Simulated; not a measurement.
Relaxation of C2H8Cl2Si2 (intended: SMILES [SiH3]C([SiH3])C(Cl)Cl; force-field geometry of the drawing). Method: PBE0/def2-TZVP, restricted as run.

Input:
```yaml
crystal:
  periodic: [false, false, false]
  atoms:
    - { symbol: Si, position_ang: [-0.6748, 1.6222, -0.0937] }
    - { symbol: C, position_ang: [-0.3098, -0.2048, -0.3329] }
    - { symbol: Si, position_ang: [1.5319, -0.4173, -0.6684] }
    - { symbol: C, position_ang: [-0.8299, -1.0469, 0.85] }
    - { symbol: Cl, position_ang: [-0.7329, -2.7921, 0.4867] }
    - { symbol: Cl, position_ang: [0.0336, -0.7228, 2.3842] }
    - { symbol: H, position_ang: [0.0633, 2.1301, 1.0723] }
    - { symbol: H, position_ang: [-2.1174, 1.809, 0.1197] }
    - { symbol: H, position_ang: [-0.2605, 2.3657, -1.2928] }
    - { symbol: H, position_ang: [-0.8499, -0.519, -1.251] }
    - { symbol: H, position_ang: [1.9027, 0.3636, -1.8578] }
    - { symbol: H, position_ang: [2.3116, 0.0616, 0.4827] }
    - { symbol: H, position_ang: [1.8362, -1.8348, -0.9123] }
    - { symbol: H, position_ang: [-1.904, -0.8146, 1.0132] }
basis:
  gaussian: { orbitals: def2-TZVP }
hamiltonian:
  xc: pbe0
magnetization:
  spin_polarized: false
relax:
  f_tol: 0.004
  max_steps: 150
  escape_saddle: false
```

Output:

```
[...]
relax step  17: F+E_penalty+E_count = -42989.29378474 eV  Δ(F+E_penalty+E_count) = -1.910e-3 eV  max|allowed force component| = 1.948e-2 eV/Å  Δτ_max = 0.0731 Å  (31 SCF iters, accepted)
these checks for a lower state are left out or cut short: starts, cluster_reference, orbital_swaps, neighbouring_geometries, increment
integrals: 0.29 GiB planned
1784 factors; their error is unknown
mean field: 2.27 GiB planned
mean field -42989.29544699 eV, -1579.8274684860 hartree, gradient 8.8e-6 eV, S^2 0.000000; 0 other end points of the search recorded, 0 dependent functions left out
the calculation of the forces begins
reference -42989.29548572 eV, -1579.8274699091 hartree; 41, 41 occupied and 217, 217 virtual orbitals, 1784 factors
relax step  18: F+E_penalty+E_count = -42989.29544699 eV  Δ(F+E_penalty+E_count) = -1.662e-3 eV  max|allowed force component| = 9.578e-2 eV/Å  Δτ_max = 0.1098 Å  (30 SCF iters, accepted)
these checks for a lower state are left out or cut short: starts, cluster_reference, orbital_swaps, neighbouring_geometries, increment
integrals: 0.29 GiB planned
1784 factors; their error is unknown
mean field: 2.27 GiB planned
mean field -42989.29651857 eV, -1579.8275078655 hartree, gradient 8.8e-6 eV, S^2 0.000000; 0 other end points of the search recorded, 0 dependent functions left out
the calculation of the forces begins
reference -42989.29655730 eV, -1579.8275092889 hartree; 41, 41 occupied and 217, 217 virtual orbitals, 1784 factors
relax step  19: F+E_penalty+E_count = -42989.29651857 eV  Δ(F+E_penalty+E_count) = -1.072e-3 eV  max|allowed force component| = 7.483e-2 eV/Å  Δτ_max = 0.0442 Å  (31 SCF iters, accepted)
these checks for a lower state are left out or cut short: starts, cluster_reference, orbital_swaps, neighbouring_geometries, increment
integrals: 0.29 GiB planned
1784 factors; their error is unknown
mean field: 2.27 GiB planned
mean field -42989.29805621 eV, -1579.8275643727 hartree, gradient 8.8e-6 eV, S^2 0.000000; 0 other end points of the search recorded, 0 dependent functions left out
the calculation of the forces begins
reference -42989.29809496 eV, -1579.8275657971 hartree; 41, 41 occupied and 217, 217 virtual orbitals, 1784 factors
relax step  20: F+E_penalty+E_count = -42989.29805621 eV  Δ(F+E_penalty+E_count) = -1.538e-3 eV  max|allowed force component| = 3.489e-2 eV/Å  Δτ_max = 0.0673 Å  (31 SCF iters, accepted)
these checks for a lower state are left out or cut short: starts, cluster_reference, orbital_swaps, neighbouring_geometries, increment
integrals: 0.29 GiB planned
1784 factors; their error is unknown
mean field: 2.27 GiB planned
mean field -42989.29880062 eV, -1579.8275917294 hartree, gradient 8.8e-6 eV, S^2 0.000000; 0 other end points of the search recorded, 0 dependent functions left out
the calculation of the forces begins
reference -42989.29883940 eV, -1579.8275931547 hartree; 41, 41 occupied and 217, 217 virtual orbitals, 1784 factors
relax step  21: F+E_penalty+E_count = -42989.29880062 eV  Δ(F+E_penalty+E_count) = -7.444e-4 eV  max|allowed force component| = 3.999e-2 eV/Å  Δτ_max = 0.0857 Å  (31 SCF iters, accepted)
these checks for a lower state are left out or cut short: starts, cluster_reference, orbital_swaps, neighbouring_geometries, increment
integrals: 0.29 GiB planned
1784 factors; their error is unknown
mean field: 2.27 GiB planned
mean field evaluation 160: about -42989.1643 eV, gradient 6.2e-3 eV
mean field -42989.29894400 eV, -1579.8275969985 hartree, gradient 8.8e-6 eV, S^2 0.000000; 0 other end points of the search recorded, 0 dependent functions left out
the calculation of the forces begins
reference -42989.29898275 eV, -1579.8275984228 hartree; 41, 41 occupied and 217, 217 virtual orbitals, 1784 factors
relax step  22: F+E_penalty+E_count = -42989.29894400 eV  Δ(F+E_penalty+E_count) = -1.434e-4 eV  max|allowed force component| = 3.430e-2 eV/Å  Δτ_max = 0.0399 Å  (31 SCF iters, accepted)
these checks for a lower state are left out or cut short: starts, cluster_reference, orbital_swaps, neighbouring_geometries, increment
integrals: 0.29 GiB planned
1784 factors; their error is unknown
mean field: 2.27 GiB planned
mean field -42989.29907972 eV, -1579.8276019862 hartree, gradient 8.7e-6 eV, S^2 0.000000; 0 other end points of the search recorded, 0 dependent functions left out
the calculation of the forces begins
reference -42989.29911848 eV, -1579.8276034107 hartree; 41, 41 occupied and 217, 217 virtual orbitals, 1784 factors
relax step  23: F+E_penalty+E_count = -42989.29907972 eV  Δ(F+E_penalty+E_count) = -1.357e-4 eV  max|allowed force component| = 1.549e-2 eV/Å  Δτ_max = 0.0042 Å  (33 SCF iters, accepted)
these checks for a lower state are left out or cut short: starts, cluster_reference, orbital_swaps, neighbouring_geometries, increment
integrals: 0.29 GiB planned
1784 factors; their error is unknown
mean field: 2.27 GiB planned
mean field -42989.29903666 eV, -1579.8276004039 hartree, gradient 8.7e-6 eV, S^2 0.000000; 0 other end points of the search recorded, 0 dependent functions left out
the calculation of the forces begins
reference -42989.29907542 eV, -1579.8276018282 hartree; 41, 41 occupied and 217, 217 virtual orbitals, 1784 factors
relax step  24: F+E_penalty+E_count = -42989.29903666 eV  Δ(F+E_penalty+E_count) = +4.306e-5 eV  max|allowed force component| = 3.344e-2 eV/Å  Δτ_max = 0.0040 Å  (34 SCF iters, rejected (line search))
these checks for a lower state are left out or cut short: starts, cluster_reference, orbital_swaps, neighbouring_geometries, increment
integrals: 0.29 GiB planned
1784 factors; their error is unknown
mean field: 2.27 GiB planned
mean field -42989.29910516 eV, -1579.8276029211 hartree, gradient 1.5e-5 eV, S^2 0.000000; 0 other end points of the search recorded, 0 dependent functions left out
the calculation of the forces begins
reference -42989.29914392 eV, -1579.8276043455 hartree; 41, 41 occupied and 217, 217 virtual orbitals, 1784 factors
relax step  25: F+E_penalty+E_count = -42989.29910516 eV  Δ(F+E_penalty+E_count) = -2.544e-5 eV  max|allowed force component| = 2.218e-3 eV/Å  Δτ_max = 0.0019 Å  (23 SCF iters, accepted)
these checks for a lower state are left out or cut short: starts, cluster_reference, orbital_swaps, neighbouring_geometries, increment
integrals: 0.29 GiB planned
1784 factors; their error is unknown
mean field: 2.27 GiB planned
mean field -42989.29911050 eV, -1579.8276031175 hartree, gradient 1.8e-5 eV, S^2 0.000000; 0 other end points of the search recorded, 0 dependent functions left out
the calculation of the forces begins
reference -42989.29914926 eV, -1579.8276045418 hartree; 41, 41 occupied and 217, 217 virtual orbitals, 1784 factors
relax step  26: F+E_penalty+E_count = -42989.29911050 eV  Δ(F+E_penalty+E_count) = -5.346e-6 eV  max|allowed force component| = 1.545e-3 eV/Å  Δτ_max = 0.0057 Å  (24 SCF iters, accepted)
integrals: 0.29 GiB planned
1784 factors; their error is unknown
mean field: 2.27 GiB planned
mean field evaluation 192: about -42989.1643 eV, gradient 3.3e-1 eV
mean field -42989.29911050 eV, -1579.8276031175 hartree, gradient 1.9e-5 eV, S^2 0.000000; 1 other end points of the search recorded, 0 dependent functions left out
the calculation of the forces begins
reference -42989.29914926 eV, -1579.8276045418 hartree; 41, 41 occupied and 217, 217 virtual orbitals, 1784 factors
Total energy: -42989.29914926 eV, -1579.8276045418 hartree
Atom 0 at    -0.663189     1.629203    -0.125525 Å, force     0.000356     0.000056    -0.000217 eV/Å
Atom 1 at    -0.286673    -0.220785    -0.301195 Å, force     0.000062     0.001545    -0.000115 eV/Å
Atom 2 at     1.565246    -0.472703    -0.628106 Å, force     0.000683     0.000080    -0.000609 eV/Å
Atom 3 at    -0.874515    -1.031109     0.829673 Å, force    -0.000778    -0.000391    -0.001417 eV/Å
Atom 4 at    -0.522127    -2.776058     0.665961 Å, force     0.000254    -0.000380    -0.000102 eV/Å
Atom 5 at    -0.316149    -0.452601     2.419817 Å, force     0.000635     0.000359     0.001442 eV/Å
Atom 6 at     0.345368     2.309891     0.723109 Å, force    -0.000300    -0.000201     0.000172 eV/Å
Atom 7 at    -2.017478     1.816886     0.461269 Å, force    -0.000059    -0.000321    -0.000075 eV/Å
Atom 8 at    -0.633767     2.224516    -1.486630 Å, force     0.000115    -0.000147    -0.000075 eV/Å
Atom 9 at    -0.796902    -0.541057    -1.219685 Å, force    -0.000078    -0.000577    -0.000033 eV/Å
Atom 10 at     2.014340     0.683136    -1.451458 Å, force     0.000025     0.000476    -0.000115 eV/Å
Atom 11 at     2.329393    -0.487839     0.641486 Å, force     0.000015    -0.000238     0.000484 eV/Å
Atom 12 at     1.816202    -1.718946    -1.393035 Å, force    -0.000342    -0.000372     0.000062 eV/Å
Atom 13 at    -1.959648    -0.962635     0.864220 Å, force    -0.000590     0.000110     0.000596 eV/Å
Dipole moment:    -0.184247     0.141213    -0.257119 e Å
```

Vibrations at the relaxed geometry, end of the output:

```
Atom 6 at     0.345369     2.309891     0.723109 Å, force    -0.000304    -0.000231     0.000188 eV/Å
Atom 7 at    -2.017478     1.816886     0.461269 Å, force    -0.000054    -0.000390    -0.000133 eV/Å
Atom 8 at    -0.633767     2.224516    -1.486630 Å, force     0.000143    -0.000202    -0.000088 eV/Å
Atom 9 at    -0.796902    -0.541057    -1.219685 Å, force    -0.000091    -0.000518    -0.000061 eV/Å
Atom 10 at     2.014340     0.683137    -1.451458 Å, force     0.000006     0.000476    -0.000123 eV/Å
Atom 11 at     2.329393    -0.487839     0.641486 Å, force    -0.000022    -0.000209     0.000500 eV/Å
Atom 12 at     1.816202    -1.718946    -1.393035 Å, force    -0.000346    -0.000378     0.000039 eV/Å
Atom 13 at    -1.959648    -0.962635     0.864220 Å, force    -0.000578     0.000103     0.000588 eV/Å
Dipole moment:    -0.184249     0.141211    -0.257121 e Å
Vibrations: 55.31 95.19 137.69 152.29 159.69 190.76 259.31 315.00 436.65 530.59 578.39 591.75 670.43 680.99 733.79 795.37 843.17 904.47 936.12 938.14 941.19 948.14 953.03 1035.60 1076.85 1214.24 1253.06 1297.39 2217.92 2219.30 2233.87 2241.95 2246.06 2258.41 3045.31 3136.08 cm⁻¹, zero-point energy 2.375755 eV
```

Outcome: the intended bonds are there; minimum. Bonds are judged by distance (1.2 times the sum of covalent radii, 1.32 for bridging hydrogen, 1.5 where pieces are held stiffly; atoms across a flat four-ring of two O, N, S or halogen bridges, and doubly bridged s-block atoms, are not joined).
